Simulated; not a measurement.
Task: Species: the curium ion Cm19+. Configuration: [Xe] 4f14 5d9. Calculated with a radial shooting solver on a logarithmic mesh with Libxc functionals: scalar-relativistic Kohn-Sham, LB94 model potential, spin-polarised, spherical densities, finite nucleus; open shells are filled with parallel spins first (spin-orbit coupling, left out, can overturn this in heavy ions); Fermi nuclear charge, rms radius 5.8153 fm. Some entries of the table are withheld. Estimate them.

orbital  occ.  eigenvalue (eV)  <r^2> (bohr^2)
1s down     1        -129500.6       0.0002310
1s up       1        -129500.5       0.0002310
2s up       1        -24974.54        0.003430
2s down     1        -24974.46        0.003430
2p up       3        -20516.77        0.003138
2p down     3        -20516.71        0.003137
3s up       1        -6706.511         0.02197
3s down     1        -6706.401         0.02197
3p up       3        -5481.446         0.02394
3p down     3        -5481.342         0.02394
3d up       5        -4483.972         0.02000
3d down     5        -4483.788         0.02000
4s up       1        -2050.265          0.1005
4s down     1        -2050.027          0.1005
4p up       3        -1651.138          0.1183
4p down     3        -1650.965          0.1183
4d up       5        -1271.837          0.1278
4d down     5        -1271.699          0.1278
4f up       7        -879.4703          0.1222
4f down     7        -879.3667          0.1222
5s up       1        -763.3821          0.4032
5s down     1        -763.2253          0.4027
5p up       3        -631.5554          0.5023
5p down     3        -631.1727          0.5017
5d up       5              (1)          0.6311
5d down     4              (2)          0.6303
6s up       0        -389.8408           1.331
6s down     0        -389.2699           1.332
6p up       0        -338.7782           1.626
6p down     0        -338.2931           1.628

Result: 
(1) 5d up eigenvalue (eV): -497.5599
(2) 5d down eigenvalue (eV): -497.0122

The run behind this took 0.26 s (wall time) on one thread (processor not recorded).
